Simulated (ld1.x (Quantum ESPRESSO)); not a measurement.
**Pseudopotential generation for nitrogen: PAW, LDA (PZ), non-relativistic.**

ld1.x (Quantum ESPRESSO) 7.5 input, shortened:

```
&input
   title='N', zed=7., rel=0, dft='PZ', iswitch=3,
   config='[He] 2s2 2p3 3d-2'
 /
 &inputp
   pseudotype=3, lpaw=.true., tm=.true., lloc=-1, rcloc=1.60,
   nlcc=.true., new_core_ps=.true.,
   which_augfun='BESSEL', rmatch_augfun=0.60
 /
6
2S  1  0   2.00   0.00  0.80  1.00  0.0
2S  1  0   0.00   1.40  0.80  1.00  0.0
2P  2  1   3.00   0.00  1.40  1.85  0.0
2P  2  1   0.00   4.80  1.40  1.85  0.0
3D  3  2  -2.00  -0.05  1.25  1.50  0.0
3D  3  2  -2.00   2.15  1.25  1.50  0.0
 &test
   configts(1)='2s2 2p3'
 /
```

All-electron outer shells of the reference configuration (LDA (PZ), non-relativistic, ld1.x):

| shell | level (eV) | outermost node (bohr) | outermost maximum (bohr) |
| --- | --- | --- | --- |
| 2s | -18.40 | 0.32 | 1.02 |
| 2p | -7.25 | – | 0.97 |

What the tests gave:

| Item | Value |
| --- | --- |
| Cutoffs needed | 21 Ry and 40 Ry (the cutoffs (Ry, on a coarse ladder) from which the occupation-weighted sum of valence levels, in a spherical-Bessel basis at the reference potential, stays within 10 and 1 mRy of its value at 400 Ry) |
| Ghost test | no extra level below or beside the all-electron valence levels (s, p, d, f tested) (spherical-Bessel basis up to 400 Ry, 20 bohr box) |
| Configuration tests | test run stopped at test 3 of 9 (negative rho) |
| Lowest eigenvalue of the overlap operator | 0.65 (s channel) |

Generation and tests took about 0.59 s on one core of a shared server CPU.
